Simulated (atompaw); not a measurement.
## Pseudopotential generation for Am: PAW (atompaw), LDA (PW92), scalar-relativistic.

Input for atompaw 4.2.0.5:

```
Am 95
LDA-PW scalarrelativistic loggrid 2001 logderivrange -6 5 276
7 7 6 5 0 0
7 1 0
6 2 0
5 3 7
0 0 0
c
c
c
c
c
v
v
c
c
c
c
v
v
c
c
c
v
c
c
2
3.00 2.35 2.75 2.55
n
n
y
0.45
n
custom rrkj gramschmidtortho besselshape
3 1 troulliermartins
2.50
3.00
2.40
3.00
3.00
3.00
PWSCFOUT
UPFDX 0.0125d0 UPFXMIN -7.d0 UPFZMESH 95.d0
END
```

Command:

```bash
atompaw < Am.input > Am.log
```

The program printed (summary file):

```
[... start of the log left out ...]
   Valence                  :    -1018.56675984937056

 PAW parameters:
       lmax =            2
         rc =    3.0057298732637454
        irc =         1529
   rc_shape =    2.3565140428373694
    rc_vloc =    2.7651386493280934
    rc_core =    2.5615522964397850
   Vloc: Norm-conserving Troullier-Martins with l= 3;e=   1.0000E+00
   Projector type: RRKJ pseudization + Gram-Schmidt ortho.
   Bessel compensation charge shape zeroed at   2.3565E+00

 Number of basis functions     6
 No.   n  nodes  l      Energy         Cp coeff         Occ
  1    6    5    0   -0.3753894E+01  0.1000000E+01  0.2000000E+01
  2    7    6    0   -0.2989584E+00  0.4332134E+00  0.2000000E+01
  3    6    4    1   -0.1692632E+01  0.1000000E+01  0.6000000E+01
  4    7    5    1   -0.7344597E-01 -0.5561103E+00  0.0000000E+00
  5    6    3    2   -0.9922413E-01  0.1000000E+01  0.0000000E+00
  6  999    4    2    0.4500000E+00 -0.2138206E-01  0.0000000E+00

 Eigenvalues of overlap operator (in the basis of projectors):
    1       -4.07845663E+05
    2       -3.82892490E+00
    3        9.56617696E-01
    4        1.02047407E+01
    5        1.11268451E+01
    6        3.97997051E+01

The overlap operator has at least one negative eigenvalue!
It might be not positive definite...
Program is stopping.
This probably means that your projectors are too similar
or that your PAW basis is incomplete.
Advice: try to change your input parameters (f.i. : reference energies).
```

The run stopped because the overlap operator built from these waves and projectors is not positive definite.

The run took about 20 s on one core of a shared server CPU.
